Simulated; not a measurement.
Q: Np37+, 56 electrons, occupied as [Ar] 3d10 4s2 4p5.75 4d10 4f10 5d0.25 (fractional occupations, a model configuration). Calculated with a radial shooting solver on a logarithmic mesh with Libxc functionals: non-relativistic Kohn-Sham, BLYP, spin-unpolarised, spherical densities, point nucleus; relativity is left out, which matters for an element this heavy. Some entries of the table are withheld. Estimate them.

orbital,occ.,eigenvalue (eV),<1/r> (bohr^-1)
1s,2,(1),92.44
2s,2,-19157.02,21.94
2p,6,-18585.99,21.98
3s,2,-5784.206,8.678
3p,6,-5505.958,(2)
3d,10,-4987.422,8.590
4s,2,-2322.222,4.072
4p,5.75,-2192.638,4.009
4d,10,-1952.897,3.885
4f,10,-1627.725,(3)
5d,0.25,-1070.715,2.087

A: 
(1) 1s eigenvalue (eV): -104059.3
(2) 3p <1/r> (bohr^-1): 8.642
(3) 4f <1/r> (bohr^-1): 3.696

The run behind this took 0.08 s (wall time) on one thread (processor not recorded).
